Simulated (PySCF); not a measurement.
A species of formula C5H12O3Si has this rotational fingerprint, computed with PBE0/pcSseg-1 in PySCF (dipole) on a GFN2-xTB geometry, gas phase:

- Rotational constants: A = 2818, B = 747.6, C = 683.0 MHz
- Dipole components: |μa| = 0.53 D, |μb| = 0.10 D, |μc| = 0.04 D
- Inertial defect: -115.46 u·Å²
- κ: -0.94

Problem. Which candidate fits, each taken in the one conformer that was computed?
A. `[CH3:1][C:2](=[O:3])[O:4][C:5]([CH3:6])([CH3:7])[SiH2:8][OH:9]` with C1–C2–O4–C5 -175°, C2–O4–C5–C6 84°, O4–C5–Si8–O9 99°, C5–Si8–O9–H -68°
B. `[CH3:1][C@@H:2]1[O:3][CH2:4][O:5][SiH2:6][C@@H:7]([CH3:8])[O:9]1` with C1–C2–O3–C4 179°, C2–O3–C4–O5 90°, O3–C4–O5–Si6 -51°, C4–O5–Si6–C7 30°
C. `[CH3:1][O:2][C:3]([CH3:4])([CH3:5])[SiH2:6][C:7](=[O:8])[OH:9]` with C1–O2–C3–C4 63°, O2–C3–Si6–C7 179°, C3–Si6–C7–O8 1°, Si6–C7–O9–H 180°
D. `[CH3:1][O:2][Si@H:3]1[O:4][C@@H:5]([CH3:6])[C@@H:7]([CH3:8])[O:9]1` with C1–O2–Si3–O4 99°, O2–Si3–O4–C5 134°, Si3–O4–C5–C6 -156°, O4–C5–C7–C8 -88°, C5–C7–O9–Si3 -20°
E. `[CH3:1][C@@H:2]1[O:3][CH2:4][O:5][SiH2:6][C@H:7]([CH3:8])[O:9]1` with C1–C2–O3–C4 137°, C2–O3–C4–O5 72°, O3–C4–O5–Si6 8°, C4–O5–Si6–C7 -60°

Solution. C. It is COC(C)(C)[SiH2]C(=O)O, a near-prolate asymmetric top. The candidates at the same level (rigid rotor, commonest isotopes):

| SMILES | A (MHz) | B (MHz) | C (MHz) | μa (D) | μb (D) | μc (D) | Δ (u·Å²) | point group | rotor |
| --- | --- | --- | --- | --- | --- | --- | --- | --- | --- |
| CC(=O)OC(C)(C)[SiH2]O | 1747 | 1210 | 897.5 | 2.64 | 1.65 | 0.46 | -143.62 | C1 | asymmetric top |
| CO[Si@H]1O[C@@H](C)[C@@H](C)O1 | 2621 | 950.2 | 846.7 | 0.01 | 0.78 | 0.04 | -127.76 | C1 | asymmetric top |
| C[C@@H]1OCO[SiH2][C@H](C)O1 | 1701 | 1446 | 840.9 | 0.29 | 0.41 | 1.20 | -45.54 | C1 | asymmetric top |
| C[C@@H]1OCO[SiH2][C@@H](C)O1 | 1697 | 1502 | 878.2 | 0.93 | 0.89 | 0.07 | -58.78 | C1 | asymmetric top |
| COC(C)(C)[SiH2]C(=O)O | 2818 | 747.6 | 683.0 | 0.53 | 0.10 | 0.04 | -115.46 | near Cs | near-prolate asymmetric top |

`CC(=O)OC(C)(C)[SiH2]O` has B 62 % too high; `C[C@@H]1OCO[SiH2][C@@H](C)O1` has B 101 % too high; `CO[Si@H]1O[C@@H](C)[C@@H](C)O1` has B 27 % too high; `C[C@@H]1OCO[SiH2][C@H](C)O1` has B 93 % too high. No structure here is proved a minimum.

Timing: 5 timed runs behind this (PBE0/pcSseg-1 NMR shielding; inputs of 21 atoms) took 35 to 53 s of wall time each (median 42 s), on one thread of Arm Neoverse V1 or Intel Xeon 6975P-C. The hosts were shared with other jobs, which can slow a run.
